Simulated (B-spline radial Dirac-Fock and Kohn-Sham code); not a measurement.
**Core-hole lifetimes of Fe⁴⁺**

System: iron as Fe⁴⁺ in the configuration [Ar] 3d4, inside a Watson sphere of charge -4 and radius 2 Å (a model of the Madelung potential; inside it an electron's potential energy is raised by 28.8 eV).

Calculated with a radial atomic solver, using one-electron (LDA, Dirac) transition rates at Dirac-Fock energies.

Partial widths are in eV. Coster-Kronig decay leaves a hole in the same principal shell; its rates are the weakest part of the model, often 1.5 to 2.5 times too large and more for N holes. Holes without an open Auger channel, or with an unreliable SCF state, are not listed.

| hole | radiative | Auger | Coster-Kronig | total | fluorescence yield | lifetime (fs) |
| --- | --- | --- | --- | --- | --- | --- |
| K | 0.415 | 0.773 | 0 | 1.19 | 0.349 | 0.554 |
| L1 | 0.00316 | 0.299 | 4.13 | 4.43 | ? | ? |
| L2 | 0.00188 | 0.398 | 0 | 0.400 | 0.00471 | 1.65 |
| L3 | 0.00187 | 0.405 | 0 | 0.407 | 0.00459 | 1.62 |
| M1 | 3.12e-05 | 0 | 0.0389 | 0.0390 | 0.000800 | 16.9 |

Q: What are the fluorescence yield and the lifetime of the L1 hole?

A: The yield is the radiative width over the total, 0.000715, and the lifetime is ħ/Γ = 0.149 fs.
